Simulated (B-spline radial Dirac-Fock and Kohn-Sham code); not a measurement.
## Core and valence levels of Cf⁸⁹⁺

System: Cf⁸⁹⁺, [He] 2s2 2p5; nuclear rms radius 5.8435 fm (A = 251).

These are calculated numbers from a B-spline atomic structure program; the model is relaxed Dirac-Fock hole states (ΔSCF) with Breit and QED corrections and a finite nucleus. The model has no electron correlation. Energies are counted from the vacuum level.

All terms are in eV, carry their sign (relaxation lowers the binding energy) and add up to the binding energy; ⟨r⟩ is the mean radius of the orbital in the initial state.

```tsv
subshell	−ε (Koopmans)	relaxation	Gaunt	retardation	self-energy	vacuum polarisation	binding energy	⟨r⟩ (bohr)
K	146367.5	-26.55	-595.76	45.79	-447.35	122.94	145466.6	0.012
L1	35744.1	-2.96	-72.73	4.96	-80.09	21.37	35614.7	0.050
L2,3	31405.0	-3.39	-88.70	16.26	-9.90	0.97	31320.3	0.051
```

For the deepest level, K (1s), the Breit terms make up -0.378 % of the binding energy, QED -0.223 % and orbital relaxation -0.018 %.

Going to the tabulated ground configuration of the next ion removes an electron from L2,3 (2p), computed at 31320.3 eV. NIST lists 29500 ± 300 eV as the ionisation energy of this species (theoretical), -1820.27 eV from the computed value. Where a p, d or f shell is open in either ion the computed value averages over both j values and all terms, while the table refers to the lowest levels; that difference holds spin-orbit splitting (largest in heavy or highly charged ions), term energies where several electrons share open shells, and correlation, and it can reach 10 % or more.
